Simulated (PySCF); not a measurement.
## Ra⁺ (radium, charge +1) across methods

[Rn] 7s1, 2S determinant. Computed with PySCF 2.14 in ANO-RCC-VTZP (9s8p5d3f2g, 97 functions), with scalar relativity by spin-free X2C-1e.

| method | E (hartree) | mean ε 6p α (eV) | mean ε 6p β (eV) | mean ε 7s α (eV) | Σ⟨r²⟩ (bohr²) | ⟨S²⟩ |
| --- | --- | --- | --- | --- | --- | --- |
| UHF | -24973.35836 | -27.371 | -27.256 | -9.491 | 81.56 | 0.751 |
| r2SCAN | -24980.14 | -22.817 | -22.739 | -8.059 | 79.52 | 0.751 |
| LDA | -24965.80 | -22.501 | -22.374 | -8.165 | 78.73 | 0.750 |
| PBE | -24980.43 | -22.338 | -22.183 | -7.956 | 79.16 | 0.750 |
| PBE0 | -24980.00 | -23.875 | -23.726 | -8.458 | 79.35 | 0.750 |

Spin-orbit coupling, which splits the p, d and f shells strongly at this Z, is absent.
